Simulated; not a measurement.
Input (BLYP/def2-TZVPD):

Input:
```yaml
crystal:
  periodic: [false, false, false]
  atoms:
    - {symbol: Zn, position_ang: [-0.33633296, -0.31685854, -0.43001165]}
    - {symbol: Cl, position_ang: [1.70736839, 0.63245292, -0.98389702]}
    - {symbol: Cl, position_ang: [-1.11383964, -0.07329080, 1.74274111]}
basis:
  gaussian:
    orbitals: def2-TZVPD
hamiltonian:
  xc: {name: BLYP}
total_charge: -1
magnetization: {spin_polarized: true, initial_magnetization: 1}
output: {forces: true}
```

End of the output:

```
WARN dft: RAYON_NUM_THREADS=1 ignored (pool sized by the plan → 1); use --threads N
Functional definition: BLYP
integrals: 0.08 GiB planned
1024 factors; their error is unknown
mean field: 0.57 GiB planned
mean field evaluation 1: about -73469.4795 eV, gradient 3.9e1 eV
mean field evaluation 2: about -73460.6848 eV, gradient 9.1e1 eV
mean field evaluation 4: about -73472.3913 eV, gradient 3.3e0 eV
mean field evaluation 8: about -73472.3946 eV, gradient 5.7e-2 eV
mean field evaluation 16: about -73472.3946 eV, gradient 2.1e-5 eV
mean field -73472.39463893 eV, -2700.0607016029 hartree, gradient 2.1e-5 eV, S^2 0.751124; 0 other end points of the search recorded, 0 dependent functions left out
the calculation of the forces begins
reference -73472.39492434 eV, -2700.0607120916 hartree; 33, 32 occupied and 110, 111 virtual orbitals, 1024 factors
Total energy: -73472.39492434 eV, -2700.0607120916 hartree
Atom 0 at    -0.336333    -0.316859    -0.430012 Å, force    -0.071425    -0.067289    -0.091319 eV/Å
Atom 1 at     1.707368     0.632453    -0.983897 Å, force     0.161577     0.065131    -0.075986 eV/Å
Atom 2 at    -1.113840    -0.073291     1.742741 Å, force    -0.090152     0.002159     0.167305 eV/Å
Dipole moment:    -0.151029    -0.142284    -0.193094 e Å
```
